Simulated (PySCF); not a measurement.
PySCF input (MN15/def2-TZVPD):

```python
from pyscf import gto, scf, dft

mol = gto.M(
    atom='''
    B     0.06491544   -0.21498043    0.25707852
    F     1.22275782   -0.93661742    0.43030786
    F    -0.78669751   -0.50748319    1.29658072
    S    -0.26557000    0.87948797   -1.05171187
    ''',
    basis='def2-tzvpd',
    charge=-1,
    spin=0,
    verbose=4,
)

mf = dft.RKS(mol, xc='mn15').density_fit(auxbasis='def2-universal-jkfit')
mf.grids.level = 4
mf.conv_tol = 1e-9
mf.max_cycle = 100
mf.max_memory = 1500
mf.kernel()
if not mf.converged:
    mf = mf.newton()
    mf.kernel(mf.make_rdm1())
mf.analyze()
```

End of the output:

```
Extra cycle  E= -622.771114110462  delta_E= -4.32e-12  |g|= 4.76e-06  |ddm|= 1.69e-05
converged SCF energy = -622.771114110462
**** SCF Summaries ****
Total Energy =                        -622.771114110462122
Nuclear Repulsion Energy =             133.100332656901458
One-electron Energy =                -1136.705755981141010
Two-electron Energy =                  380.834309213777487
Two-electron Coulomb Energy =          431.532650871818873
DFT Exchange-Correlation Energy =      -50.698341658041393
HOMO-LUMO gap [eV] =                     6.172683626999887
**** MO energy ****
MO #1   energy= -87.522302030742   occ= 2
MO #2   energy= -24.0888868116577  occ= 2
MO #3   energy= -24.0888761117202  occ= 2
MO #4   energy= -7.43990091880454  occ= 2
MO #5   energy= -6.59437197055301  occ= 2
MO #6   energy= -5.62861888591724  occ= 2
MO #7   energy= -5.62601137880145  occ= 2
MO #8   energy= -5.6221088984188   occ= 2
MO #9   energy= -1.06117515900919  occ= 2
MO #10  energy= -1.0237354532278   occ= 2
MO #11  energy= -0.508048872395811 occ= 2
MO #12  energy= -0.420895363040696 occ= 2
MO #13  energy= -0.373024858631119 occ= 2
MO #14  energy= -0.34077511534727  occ= 2
MO #15  energy= -0.323942890416121 occ= 2
MO #16  energy= -0.288540079192732 occ= 2
MO #17  energy= -0.269265001770311 occ= 2
MO #18  energy= -0.167894543152087 occ= 2
MO #19  energy= -0.0806344295637187 occ= 2
MO #20  energy= -0.0633668771600151 occ= 2
MO #21  energy= 0.163475064020895  occ= 0
MO #22  energy= 0.194094718045019  occ= 0
MO #23  energy= 0.201029342391498  occ= 0
MO #24  energy= 0.202973819424064  occ= 0
MO #25  energy= 0.235073050162291  occ= 0
MO #26  energy= 0.247483737577258  occ= 0
MO #27  energy= 0.249654836383999  occ= 0
MO #28  energy= 0.280440187278664  occ= 0
MO #29  energy= 0.285446525017065  occ= 0
MO #30  energy= 0.300121008801084  occ= 0
MO #31  energy= 0.31614993840818   occ= 0
MO #32  energy= 0.329765171298105  occ= 0
MO #33  energy= 0.345584841304589  occ= 0
MO #34  energy= 0.347589728561235  occ= 0
MO #35  energy= 0.358809654347738  occ= 0
MO #36  energy= 0.368865370516344  occ= 0
MO #37  energy= 0.38158571585356   occ= 0
MO #38  energy= 0.382438885604726  occ= 0
MO #39  energy= 0.401508830696213  occ= 0
MO #40  energy= 0.426888341161353  occ= 0
MO #41  energy= 0.44372045829748   occ= 0
MO #42  energy= 0.450591402895654  occ= 0
MO #43  energy= 0.461402205819482  occ= 0
MO #44  energy= 0.475676876718591  occ= 0
MO #45  energy= 0.481575129716572  occ= 0
MO #46  energy= 0.518472291434678  occ= 0
MO #47  energy= 0.522238415389294  occ= 0
MO #48  energy= 0.539997648794861  occ= 0
MO #49  energy= 0.576122213016778  occ= 0
MO #50  energy= 0.584932967446225  occ= 0
MO #51  energy= 0.602594006766174  occ= 0
MO #52  energy= 0.711519094878406  occ= 0
MO #53  energy= 0.718439691979178  occ= 0
MO #54  energy= 0.724178548705705  occ= 0
MO #55  energy= 0.751294040216613  occ= 0
MO #56  energy= 0.755258064029788  occ= 0
MO #57  energy= 0.790271892562897  occ= 0
MO #58  energy= 0.791911205948194  occ= 0
MO #59  energy= 0.805362549612435  occ= 0
MO #60  energy= 0.815188283660014  occ= 0
MO #61  energy= 0.830773036412449  occ= 0
MO #62  energy= 0.832863980087051  occ= 0
MO #63  energy= 0.837378291179009  occ= 0
MO #64  energy= 0.843895091592825  occ= 0
MO #65  energy= 0.856024037949387  occ= 0
MO #66  energy= 0.867897775501723  occ= 0
MO #67  energy= 0.871343690399816  occ= 0
MO #68  energy= 0.903614020563011  occ= 0
MO #69  energy= 0.942154557986074  occ= 0
MO #70  energy= 0.947764050102512  occ= 0
MO #71  energy= 1.03025296780972   occ= 0
MO #72  energy= 1.04186028640336   occ= 0
MO #73  energy= 1.13918451846245   occ= 0
MO #74  energy= 1.18959157833037   occ= 0
MO #75  energy= 1.19215826766176   occ= 0
MO #76  energy= 1.21373960613105   occ= 0
MO #77  energy= 1.24868425647188   occ= 0
MO #78  energy= 1.25495442853456   occ= 0
MO #79  energy= 1.28812140473829   occ= 0
MO #80  energy= 1.29356637909558   occ= 0
MO #81  energy= 1.39313895965803   occ= 0
MO #82  energy= 1.42896603312616   occ= 0
MO #83  energy= 1.47485712365137   occ= 0
MO #84  energy= 1.51568898194656   occ= 0
MO #85  energy= 1.52085730458902   occ= 0
MO #86  energy= 1.74664545056861   occ= 0
MO #87  energy= 1.77431702711959   occ= 0
MO #88  energy= 1.77919581819181   occ= 0
MO #89  energy= 1.80541611508832   occ= 0
MO #90  energy= 1.85773835725987   occ= 0
MO #91  energy= 1.85993231504667   occ= 0
MO #92  energy= 1.88187834071548   occ= 0
MO #93  energy= 1.8858823164529    occ= 0
MO #94  energy= 1.89648376546722   occ= 0
MO #95  energy= 1.91383090568606   occ= 0
MO #96  energy= 2.01045796684177   occ= 0
MO #97  energy= 2.05903031005639   occ= 0
MO #98  energy= 2.09103307003439   occ= 0
MO #99  energy= 2.09488042316168   occ= 0
MO #100 energy= 2.09649938666888   occ= 0
MO #101 energy= 2.143701098586     occ= 0
MO #102 energy= 2.15445295352738   occ= 0
MO #103 energy= 2.15858563367205   occ= 0
MO #104 energy= 2.16773248454844   occ= 0
MO #105 energy= 2.22920961646626   occ= 0
MO #106 energy= 2.29541119537478   occ= 0
MO #107 energy= 2.34639606287353   occ= 0
[...]
```
